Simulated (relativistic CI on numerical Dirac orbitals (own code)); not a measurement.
Calculated levels, Lr⁷³⁺

Computed by Dirac-Coulomb-Breit CI, separate exchange-only KLI orbitals for each configuration, a model potential for QED, unscaled Slater integrals (own radial code, finite nucleus).

Configuration list (outside the closed core [Ar]): 3d10.4s2, 3d10.4s.4p, 3d10.4p2, 3d10.4s.4d, 3d10.4s.4f, 3d10.4d2, 3d10.4p.4d, 3d10.4f2, 3d10.4p.4f, 3d10.4d.4f, 3d10.4s.5s, 3d10.4s.5p, 3d10.4s.5d, 3d10.4s.5f, 3d10.4s.5g, 3d10.4s.6s, 3d10.4s.6p, 3d9.4s2.4p, 3d10.4s.6d, 3d10.4s.6f, 3d10.4s.7s, 3d9.4s2.4d, 3d9.4s2.4f, 3d9.4s2.5s, 3d9.4s2.5p, 3d9.4s2.5d. Double excitations out of closed p, d and f shells are left out; levels of such configurations are missing from the list, as are those of other unlisted configurations, and high levels can miss mixing partners. These lack a partner that the ground configuration has and come out too high: 3d9.4s2.4p, 3d9.4s2.4d, 3d9.4s2.4f, 3d9.4s2.5s, 3d9.4s2.5p.

| No. | Configuration | Term | J | E (Ry) | % | Landé g | jj configuration (%) |
| --- | --- | --- | --- | --- | --- | --- | --- |
| 1 | 3d10.4s2 | 1S | 0 | 0.000 | 100 |  | closed (100) |
| 2 | 3d10.4s.4p | 3P° | 0 | 11.907 | 100 |  | 4s 4p1/2 (100) |
| 3 | 3d10.4s.4p | 3P° | 1 | 12.890 | 70 | 1.330 | 4s 4p1/2 (100) |
| 4 | 3d10.4p2 | 3P | 0 | 27.007 | 68 |  | 4p1/2^2 (100) |
| 5 | 3d10.4s.4p | 3P° | 2 | 55.893 | 100 | 1.487 | 4s 4p3/2 (100) |
| 6 | 3d10.4s.4p | 1P° | 1 | 57.846 | 69 | 1.142 | 4s 4p3/2 (100) |
| 7 | 3d10.4p2 | 3P | 1 | 70.116 | 100 | 1.490 | 4p1/2 4p3/2 (100) |
| 8 | 3d10.4p2 | 1D | 2 | 70.255 | 63 | 1.148 | 4p1/2 4p3/2 (95) |
| 9 | 3d10.4s.4d | 3D | 1 | 75.424 | 100 | 0.488 | 4s 4d3/2 (100) |
| 10 | 3d10.4s.4d | 3D | 2 | 76.080 | 68 | 1.106 | 4s 4d3/2 (95) |
| 11 | 3d10.4s.4d | 3D | 3 | 83.866 | 100 | 1.321 | 4s 4d5/2 (100) |
| 12 | 3d10.4s.4d | 1D | 2 | 84.867 | 67 | 1.046 | 4s 4d5/2 (98) |
| 13 | 3d10.4p.4d | 3F° | 2 | 87.929 | 75 | 0.750 | 4p1/2 4d3/2 (100) |
| 14 | 3d10.4p.4d | 3D° | 1 | 90.078 | 51 | 0.819 | 4p1/2 4d3/2 (100) |
| 15 | 3d10.4p.4d | 3P° | 2 | 97.565 | 48 | 1.277 | 4p1/2 4d5/2 (100) |
| 16 | 3d10.4p.4d | 3F° | 3 | 97.652 | 47 | 1.098 | 4p1/2 4d5/2 (98) |
| 17 | 3d10.4s.4f | 3F° | 2 | 103.716 | 100 | 0.657 | 4s 4f5/2 (100) |
| 18 | 3d10.4s.4f | 3F° | 3 | 103.891 | 69 | 1.046 | 4s 4f5/2 (98) |
| 19 | 3d10.4s.4f | 3F° | 4 | 106.303 | 100 | 1.239 | 4s 4f7/2 (100) |
| 20 | 3d10.4s.4f | 1F° | 3 | 106.906 | 67 | 1.019 | 4s 4f7/2 (97) |
| 21 | 3d10.4p2 | 3P | 2 | 114.293 | 65 | 1.311 | 4p3/2^2 (98) |
| 22 | 3d10.4p2 | 1S | 0 | 115.368 | 67 |  | 4p3/2^2 (100) |
| 23 | 3d10.4p.4f | 3G | 3 | 116.798 | 73 | 0.813 | 4p1/2 4f5/2 (100) |
| 24 | 3d10.4p.4f | 3F | 2 | 117.634 | 45 | 0.879 | 4p1/2 4f5/2 (98) |
| 25 | 3d10.4p.4f | 3D | 3 | 119.845 | 53 | 1.191 | 4p1/2 4f7/2 (100) |
| 26 | 3d10.4p.4f | 3G | 4 | 119.968 | 42 | 1.074 | 4p1/2 4f7/2 (100) |
| 27 | 3d10.4p.4d | 3D° | 2 | 132.778 | 52 | 1.041 | 4p3/2 4d3/2 (100) |
| 28 | 3d10.4p.4d | 3P° | 0 | 133.157 | 100 |  | 4p3/2 4d3/2 (100) |
| 29 | 3d10.4p.4d | 3P° | 1 | 133.309 | 57 | 1.083 | 4p3/2 4d3/2 (100) |
| 30 | 3d10.4p.4d | 3F° | 3 | 133.388 | 51 | 1.072 | 4p3/2 4d3/2 (99) |

Energies count from the lowest computed level; ° marks odd parity. Filled j subshells are mostly left out of the jj labels.

The mean weight of the leading LS term, summed over parents, in these 30 levels is 72 %, and that of the leading jj configuration (from the same eigenvectors) 99 %, so jj coupling describes them better and the LS labels are nominal.

At this charge energies of transitions that change n are usually good to better than 1 %, and those within a shell (Δn = 0) to a few per cent.

LS names give the leading component of a level, which can be under half, so a name can repeat, a term be missing and a line seem to break the LS rules.

Time and hardware: the run behind this took 3.3 s on one thread of AMD EPYC 7R43 (Zen 3). The host was shared with other jobs.
